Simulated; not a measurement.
Values are calculated unless marked as measured or tabulated.
Correlation energies from several functionals, in hartree. Species: Ac3+ [Rn]; Ac60+ [Ar] 3d10 4s1; F2+ [He] 2s2 2p3. Code: a radial shooting solver on a logarithmic mesh with Libxc functionals. Model: non-relativistic Kohn-Sham, r2SCAN, spin-polarised, spherical densities, point nucleus; meta-GGA in the generalised Kohn-Sham scheme. Every spin shell is full or empty, so the densities are truly spherical. Functionals are evaluated on that one density, not self-consistently.

functional     Ac3+    Ac60+       F2+
PW92        -9.1862  -3.8637  -0.48664
PZ          -9.1974  -3.8781  -0.47847
PBE         -5.4278  -1.7050  -0.19464
LYP         -4.7385  -1.6563  -0.21790
P86         -6.0993  -2.3348  -0.21465
OP (B88)    -4.6588  -1.6249  -0.22075
revTPSS     -5.4680  -1.7175  -0.20733
SCAN        -5.4438  -1.7148  -0.19571
r2SCAN      -5.4648  -1.7198  -0.19706

Timing: 3 timed runs behind this took 0.1 to 0.29 s of wall time each, on one thread (processor not recorded).
